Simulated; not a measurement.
`[CH3][In]([F])[F]` + `[NH2][Cd][SH]` → `C[S][Cd][NH2]` + `[F][InH][F]`  (substitution at a C–In bond)

Gas-phase electronic energies from the program, PBE0-D4/def2-TZVP geometries. CCSD(T)/CBS is the MP2 limit (def2-TZVPP, def2-QZVPP) plus CCSD(T) − MP2 in def2-TZVPP, frozen cores. Functionals use def2-TZVPP. B3LYP here is the variant with VWN-RPA as its local correlation; programs differ in this. HSE06 is defined as in plane-wave codes. Elements past krypton have def2 core potentials. For Cd, In outer-core shells are correlated without core-valence functions, which leaves a few kJ/mol of doubt a bond. Each species was taken in one conformer, which may not be the lowest.

```json
{"level": "revPBE-D4", "ΔE (kcal/mol)": "12.9", "difference from CCSD(T)/CBS": "-2.9"}
{"level": "BLYP-D4", "ΔE (kcal/mol)": "13.9", "difference from CCSD(T)/CBS": "-1.9"}
{"level": "HSE06-D4", "ΔE (kcal/mol)": "14.2", "difference from CCSD(T)/CBS": "-1.6"}
{"level": "ωB97X-V", "ΔE (kcal/mol)": "14.0", "difference from CCSD(T)/CBS": "-1.8"}
{"level": "ωB97M-V", "ΔE (kcal/mol)": "14.6", "difference from CCSD(T)/CBS": "-1.2"}
{"level": "PBE", "ΔE (kcal/mol)": "14.4", "difference from CCSD(T)/CBS": "-1.4"}
{"level": "B3LYP", "ΔE (kcal/mol)": "15.0", "difference from CCSD(T)/CBS": "-0.8"}
{"level": "LC-ωPBE", "ΔE (kcal/mol)": "14.4", "difference from CCSD(T)/CBS": "-1.4"}
{"level": "CCSD(T)/def2-TZVPP", "ΔE (kcal/mol)": "15.8", "difference from CCSD(T)/CBS": "0.0"}
{"level": "SCS-MP2/def2-QZVPP", "ΔE (kcal/mol)": "15.7", "difference from CCSD(T)/CBS": "-0.1"}
{"level": "CCSD(T)/CBS", "ΔE (kcal/mol)": "15.8", "difference from CCSD(T)/CBS": "0"}
```

Largest T1 diagnostic among the species: 0.017.

Leaving LDA and LC-ωPBE aside and taking each functional with its dispersion term where it has one, the values, not all of them listed here, spread over 2.5 kcal/mol, from revPBE-D4 to B2PLYP. In def2-TZVPP, CCSD(T) changes the Hartree–Fock value by +1.7 kcal/mol (the triples alone add −0.1 kcal/mol) and MP2 changes it by +2.5 kcal/mol. At CCSD(T), def2-SVP lies −1.3 kcal/mol from the extrapolated value and def2-TZVPP +0.0 kcal/mol.

CCSD(T)/CBS has its own doubt, a few kJ/mol and more with outer-core shells, so smaller differences from it don't rank the levels.

Wall-clock times of runs on species here (4 to 9 atoms): LC-wPBE/def2-TZVPP single point (3 runs), 1.2 to 2.5 s each on 4 threads; PBE-D4/def2-TZVPP single point (4 runs), 1.1 to 2.4 s each on 2 to 4 threads; CCSD(T)/def2-SVP single point (4 runs), 1.6 to 8.5 s each on 2 to 4 threads; B97M-V/def2-TZVPP single point (4 runs), 4.3 to 9.5 s each on 2 to 4 threads; MP2/def2-QZVPP single point (4 runs), 5.5 to 15 s each on 2 to 4 threads; CCSD(T)/def2-TZVPP single point (4 runs), 13 s to 4.1 min each on 2 to 4 threads. They ran on Arm Neoverse V1 or Arm Neoverse V2 (where recorded). Some hosts were shared with other jobs. The program was a development build.
